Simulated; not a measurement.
The gradient vanishes at this geometry of [BH2]+.

```xyz
3

B     -0.0033    -0.2669    -0.6712
H     -0.7200     0.1140     0.3467
H      0.7233     0.1529     0.3245
```
Charge +1, spin multiplicity 3.

Problem. Minimum or saddle, according to PBE/def2-TZVP, unrestricted?

Solution. Minimum. Harmonic wavenumbers (cm⁻¹): 845, 1699, 2090. At this level the state lies 85.8 kcal/mol above the end found at multiplicity 1. At this point <S²> = 2.00.
